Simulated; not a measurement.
Task: All-electron atom: Am II in [Rn] 5f6.5 7s1 7p0.5 (fractional occupations, a model configuration). All-electron calculation, Dirac Kohn-Sham, PBE, spin-unpolarised, spherical densities, finite nucleus; open shells fill j = l - 1/2 first; Fermi nuclear charge, rms radius 5.9048 fm. Program: a radial shooting solver on a logarithmic mesh with Libxc functionals. Some entries of the table are withheld. Estimate them.

orbital  occ.  eigenvalue (Ry)  <r> (bohr)
1s1/2       2        -9193.641     0.01302
2s1/2       2        -1738.771     0.05380
2p1/2       2        -1680.662         (1)
2p3/2       4        -1350.353         (2)
3s1/2       2        -443.8696      0.1402
3p1/2       2        -416.9084      0.1314
3p3/2       4        -340.1629      0.1505
3d3/2       4        -297.1432      0.1295
3d5/2       6        -281.8534      0.1351
4s1/2       2        -115.6087      0.3039
4p1/2       2              (3)      0.3015
4p3/2       4              (4)      0.3387
4d3/2       4        -63.14937      0.3341
4d5/2       6        -59.44865      0.3451
4f5/2       6        -33.44382         (5)
4f7/2       8        -32.45288         (6)
5s1/2       2        -26.43307      0.6272
5p1/2       2              (7)      0.6496
5p3/2       4              (8)      0.7292
5d3/2       4         -9.24054      0.8090
5d5/2       6         -8.49635      0.8369
6s1/2       2         -4.35251       1.385
6p1/2       2              (9)       1.546
6p3/2       4             (10)       1.796
5f5/2       6         -0.87179       1.290
5f7/2     0.5         -0.78387       1.336
7s1/2       1         -0.73249       3.621
7p1/2     0.5         -0.47959        (11)
7p3/2       0         -0.40225        (12)

Result: 
(1) 2p1/2 <r> (bohr): 0.04333
(2) 2p3/2 <r> (bohr): 0.05398
(3) 4p1/2 eigenvalue (Ry): -103.2398
(4) 4p3/2 eigenvalue (Ry): -82.90775
(5) 4f5/2 <r> (bohr): 0.3313
(6) 4f7/2 <r> (bohr): 0.3367
(7) 5p1/2 eigenvalue (Ry): -21.49714
(8) 5p3/2 eigenvalue (Ry): -16.50191
(9) 6p1/2 eigenvalue (Ry): -2.91204
(10) 6p3/2 eigenvalue (Ry): -2.11586
(11) 7p1/2 <r> (bohr): 4.443
(12) 7p3/2 <r> (bohr): 5.060

The run behind this took 0.25 s (wall time) on one thread (processor not recorded).
